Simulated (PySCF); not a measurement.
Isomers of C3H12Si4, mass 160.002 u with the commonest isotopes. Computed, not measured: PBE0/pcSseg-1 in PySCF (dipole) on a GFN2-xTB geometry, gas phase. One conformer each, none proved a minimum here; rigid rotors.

Question: Order these by rotational constant A, smallest first.
A. `[CH:1]#[C:2][SiH2:3][Si:4]([CH3:5])([SiH3:6])[SiH3:7]` with C2–Si3–Si4–C5 60°
B. `[CH:1]#[C:2][CH2:3][SiH2:4][SiH:5]([SiH3:6])[SiH3:7]` with C2–C3–Si4–Si5 50°, C3–Si4–Si5–Si6 49°
C. `[CH3:1]/[CH:2]=[CH:3]\[SiH:4]1[SiH2:5][SiH2:6][SiH2:7]1` with C2–C3–Si4–Si5 -53°
D. `[CH2:1]1[CH2:2][C:3]12[SiH2:4][SiH2:5][SiH2:6][SiH2:7]2` with C1–C2–C3–Si4 -108°, C2–C3–Si4–Si5 -105°, C3–Si4–Si5–Si6 -19°, Si4–Si5–Si6–Si7 0°
E. `[SiH3:1][Si@H:2]1[CH2:3][CH:4]=[CH:5][SiH2:6][SiH2:7]1` with Si1–Si2–C3–C4 61°, Si2–C3–C4–C5 73°, C4–C5–Si6–Si7 -46°, C5–Si6–Si7–Si2 28°
F. `[CH:1]#[C:2][SiH2:3][Si@H:4]([CH3:5])[SiH2:6][SiH3:7]` with C2–Si3–Si4–C5 69°, Si3–Si4–Si6–Si7 -54°

Answer: B (1111 MHz), F (1256 MHz), A (1393 MHz), C (1546 MHz), D (1623 MHz), E (1786 MHz).

Question: Order these by dipole moment, largest first.
A. `[CH2:1]1[CH2:2][C:3]12[SiH2:4][SiH2:5][SiH2:6][SiH2:7]2` with C1–C2–C3–Si4 -108°, C2–C3–Si4–Si5 -105°, C3–Si4–Si5–Si6 -19°, Si4–Si5–Si6–Si7 0°
B. `[CH3:1]/[CH:2]=[CH:3]\[SiH:4]1[SiH2:5][SiH2:6][SiH2:7]1` with C2–C3–Si4–Si5 -53°
C. `[CH:1]#[C:2][SiH2:3][Si:4]([CH3:5])([SiH3:6])[SiH3:7]` with C2–Si3–Si4–C5 60°

Answer: B (1.30 D), C (1.01 D), A (0.72 D).

Question: Order these by radius of gyration √(Σ m r²/M), largest first.
A. `[CH:1]#[C:2][SiH2:3][Si:4]([CH3:5])([SiH3:6])[SiH3:7]` with C2–Si3–Si4–C5 60°
B. `[CH:1]#[C:2][CH2:3][SiH2:4][SiH:5]([SiH3:6])[SiH3:7]` with C2–C3–Si4–Si5 50°, C3–Si4–Si5–Si6 49°
C. `[CH2:1]1[CH2:2][C:3]12[SiH2:4][SiH2:5][SiH2:6][SiH2:7]2` with C1–C2–C3–Si4 -108°, C2–C3–Si4–Si5 -105°, C3–Si4–Si5–Si6 -19°, Si4–Si5–Si6–Si7 0°
D. `[CH3:1]/[CH:2]=[CH:3]\[SiH:4]1[SiH2:5][SiH2:6][SiH2:7]1` with C2–C3–Si4–Si5 -53°
E. `[SiH3:1][Si@H:2]1[CH2:3][CH:4]=[CH:5][SiH2:6][SiH2:7]1` with Si1–Si2–C3–C4 61°, Si2–C3–C4–C5 73°, C4–C5–Si6–Si7 -46°, C5–Si6–Si7–Si2 28°
F. `[CH:1]#[C:2][SiH2:3][Si@H:4]([CH3:5])[SiH2:6][SiH3:7]` with C2–Si3–Si4–C5 69°, Si3–Si4–Si6–Si7 -54°

Answer: F (2.498 Å), A (2.440 Å), B (2.304 Å), E (2.250 Å), D (2.204 Å), C (2.141 Å).

```json
{"SMILES": "C#C[SiH2][Si](C)([SiH3])[SiH3]", "point group": "C1", "Ia (u·Å²)": "362.69", "Ib (u·Å²)": "694.98", "Ic (u·Å²)": "848.02", "κ": "-0.67", "μa (D)": "0.11", "μb (D)": "0.26", "μc (D)": "0.97"}
{"SMILES": "C1CC12[SiH2][SiH2][SiH2][SiH2]2", "point group": "Cs", "Ia (u·Å²)": "311.48", "Ib (u·Å²)": "470.73", "Ic (u·Å²)": "685.10", "κ": "-0.24", "μa (D)": "0.53", "μb (D)": "0.00", "μc (D)": "0.48"}
{"SMILES": "[SiH3][Si@H]1CC=C[SiH2][SiH2]1", "point group": "C1", "Ia (u·Å²)": "282.99", "Ib (u·Å²)": "604.46", "Ic (u·Å²)": "731.95", "κ": "-0.73", "μa (D)": "0.26", "μb (D)": "0.47", "μc (D)": "0.35"}
{"SMILES": "C#CC[SiH2][SiH]([SiH3])[SiH3]", "point group": "C1", "Ia (u·Å²)": "454.81", "Ib (u·Å²)": "566.68", "Ic (u·Å²)": "677.07", "κ": "-0.20", "μa (D)": "0.31", "μb (D)": "0.46", "μc (D)": "0.26"}
{"SMILES": "C#C[SiH2][Si@H](C)[SiH2][SiH3]", "point group": "C1", "Ia (u·Å²)": "402.29", "Ib (u·Å²)": "710.87", "Ic (u·Å²)": "884.00", "κ": "-0.59", "μa (D)": "0.30", "μb (D)": "0.73", "μc (D)": "0.59"}
{"SMILES": "C/C=C\\[SiH]1[SiH2][SiH2][SiH2]1", "point group": "near Cs", "Ia (u·Å²)": "326.98", "Ib (u·Å²)": "591.39", "Ic (u·Å²)": "635.57", "κ": "-0.84", "μa (D)": "1.12", "μb (D)": "0.01", "μc (D)": "0.66"}
{"SMILES": "C#C[SiH2][Si@H]([SiH3])[SiH2]C", "point group": "C1", "Ia (u·Å²)": "401.40", "Ib (u·Å²)": "637.49", "Ic (u·Å²)": "978.86", "κ": "-0.26", "μa (D)": "0.63", "μb (D)": "0.63", "μc (D)": "0.38"}
```

Time and hardware: 7 timed runs behind this (PBE0/pcSseg-1 NMR shielding; inputs of 19 atoms) took 47 to 73 s of wall time each (median 58 s), on one thread of Arm Neoverse V1. The hosts were shared with other jobs.
